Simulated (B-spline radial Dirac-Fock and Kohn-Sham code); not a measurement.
## Md³⁺: eigenvalues, ΔSCF and the reference

System: mendelevium as Md³⁺, 1s2 2s2 2p6 3s2 3p6 3d10 4s2 4p6 4d10 4f14 5s2 5p6 5d10 5f11 6s2 6p6 6d1 (an excited configuration).

The density-functional columns are spherical, spin-unpolarised Dirac-Kohn-Sham results without Breit or QED terms: −ε is minus the orbital energy of the initial state and ΔSCF the difference of two total energies. The reference in the last column comes from Dirac-Fock ΔSCF + Breit + QED. All numbers are from an atomic code on a B-spline grid, in eV; a selection of levels is shown. For the 1s level of heavy atoms much of the gap between ΔSCF and the reference is the Breit and QED part, -1027.9 eV here; for other levels the error of the functional can be larger.

```
level    LDA −ε  LDA ΔSCF  Dirac-Fock
    K  145697.4  146603.4    145566.0
   L1   28259.4   28436.2     28442.1
   L2   27394.6   27630.8     27482.8
   L3   21242.9   21413.0     21400.4
   M1    7364.8    7417.9      7492.2
   M2    6957.1    7015.4      7054.6
   M3    5505.6    5553.2      5608.2
   M4    4860.7    4918.8      4937.1
   M5    4583.8    4638.5      4664.5
   N1    1998.6    2021.6      2075.6
   N2    1807.3    1830.6      1871.8
   N3    1411.2    1431.7      1474.2
   N4    1108.3    1129.2      1155.3
   N5    1038.4    1058.6      1085.1
   O1     489.3     501.2       520.4
   O2     409.3     421.0       434.2
   O3     304.9     315.6       332.0
   O4     187.4     197.6       204.0
   O5     172.0     181.9       188.6
 O6,7     40.67     49.14       46.15
   P1     95.63     103.4       106.0
   P2     70.84     78.16       77.05
   P3     53.32     59.88       58.71
 P4,5     25.61     30.61       29.32
```

Values without a named source are computed, but for edge energies of neutral atoms, which are taken from tables.
